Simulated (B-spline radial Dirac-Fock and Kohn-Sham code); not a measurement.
## Pu⁴⁺: scattering cross sections and density moments

System: the Pu⁴⁺ ion, configuration [Rn] 5f3 7p1 (not the ground configuration).

Method: relativistic Hartree-Fock (Dirac-Fock) wave functions, averaged over the configuration. Computed with a radial B-spline solver.

| Property | Result |
| --- | --- |
| Sum of ⟨r⟩ | 47.25 bohr |
| Sum of ⟨r²⟩ | 57.46 bohr² |
| Sum of ⟨1/r⟩ | 816.08 per bohr |
| Langevin diamagnetic susceptibility | -45.5 × 10⁻⁶ cm³/mol |
| Lamb shielding (α²/3)Σ⟨1/r⟩ | 14490 ppm |

Coherent scattering is the Thomson cross section weighted by f₀², without anomalous dispersion; incoherent scattering is Klein-Nishina weighted by S. The Lamb formula is the non-relativistic shielding expression. Electron correlation is left out.

```
hν (keV)  coherent (b)  incoherent (b)  incoherent per electron (b)
       1          5235          0.9590                       0.0107
       2          4871           2.755                       0.0306
  8.0478          2680           12.91                        0.143
 17.4793          1306           22.53                        0.250
      50         320.2           34.16                        0.380
     200         31.66           33.36                        0.371
     500         5.904           25.23                        0.280
    1000         1.565           18.76                        0.208
```

Incoherent scattering overtakes coherent scattering between 50 and 200 keV.
